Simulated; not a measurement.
Reaction (ligand exchange at the Si–O bond): `OC(F)O[SiH2]F` + `O[SiH2]S` → `O[SiH2]S[SiH2]F` + `OC(O)F`

Program: an electronic-structure code. Geometries: PBE0-D4/def2-TZVP. ΔE: electronic, gas phase. CBS: MP2 limit from def2 TZ/QZ plus the TZ coupled-cluster correction, frozen cores. DFT in def2-TZVPP. One conformer a species, not always the lowest.

`OC(F)O[SiH2]F`:

```xyz
10

O    -0.826    2.114   -0.379
C    -0.794    0.834    0.052
F    -1.582    0.031   -0.750
O     0.489    0.334    0.012
Si    0.960   -1.229    0.202
F     0.451   -1.758    1.617
H    -0.298    2.175   -1.185
H    -1.222    0.797    1.057
H     0.389   -2.114   -0.830
H     2.433   -1.185    0.204
```

`O[SiH2]S`:

Cartesian coordinates in Å:
```
O 0.292 0.747 -1.271
Si -0.424 0.305 0.139
S 0.675 -1.166 1.225
H 1.214 1.007 -1.232
H -0.522 1.427 1.106
H -1.756 -0.195 -0.261
H 0.520 -2.125 0.295
```

`O[SiH2]S[SiH2]F`:

Cartesian coordinates in Å:
```
O 0.473 1.066 -1.850
Si 0.074 -0.445 -1.355
S 1.006 -0.989 0.497
Si -0.269 0.092 1.799
F -1.546 -0.781 2.194
H 1.403 1.277 -1.950
H -1.396 -0.429 -1.212
H 0.536 -1.482 -2.309
H 0.486 0.367 3.040
H -0.766 1.324 1.146
```

`OC(O)F`:

```xyz
7

O     0.813   -0.877   -0.032
C    -0.363   -0.155   -0.021
O    -0.164    1.198   -0.048
F    -0.982   -0.525    1.130
H     1.283   -0.663   -0.843
H    -1.026   -0.396   -0.859
H     0.439    1.419    0.673
```

CCSD(T)/CBS gives +40.1 kJ/mol.

Problem. Another level gave +27.3 kJ/mol. Which?
A. B2PLYP/def2-TZVPP
B. ωB97M-V/def2-TZVPP
C. PBE0/def2-TZVPP
D. PBE-D4/def2-TZVPP

Solution. D. PBE-D4 27.3, B2PLYP 46.4, ωB97M-V 41.0, PBE0 32.2 kJ/mol.

Largest T1 diagnostic among the species: 0.012.

In def2-TZVPP, CCSD(T) changes the Hartree–Fock value by −14.8 kJ/mol (the triples alone add −3.0 kJ/mol) and MP2 changes it by −18.1 kJ/mol. The D4 term adds −4.6 kJ/mol with B3LYP and −2.4 kJ/mol with PBE0; it sums over pairs of atoms, weighted by their polarisabilities, and B3LYP, whose exchange is more repulsive, gets the larger term.

B3LYP here is the variant with VWN-RPA as its local correlation; programs differ in this.

CCSD(T)/CBS has its own doubt, a few kJ/mol and more with outer-core shells, so smaller differences from it don't rank the levels.

Wall times of runs on species here (7 to 10 atoms): PBE-D4/def2-TZVPP single point (4 runs), 1.8 to 3.9 s each; PBE0-D4/def2-TZVPP single point (4 runs), 2.1 to 4.7 s each; B97M-V/def2-TZVPP single point (3 runs), 7 to 12 s each; PBE0-D4/def2-TZVP relaxation (4 runs), 15 to 41 s each; CCSD(T)/def2-TZVPP single point (4 runs), 44 s to 2.6 min each; PBE0-D4/def2-TZVP vibrational analysis (3 runs), 60 s to 2.3 min each. They ran on 2 to 4 threads of various AMD EPYC, Arm Neoverse and Intel Xeon processors. The hosts were shared with other jobs. The program was a development build.
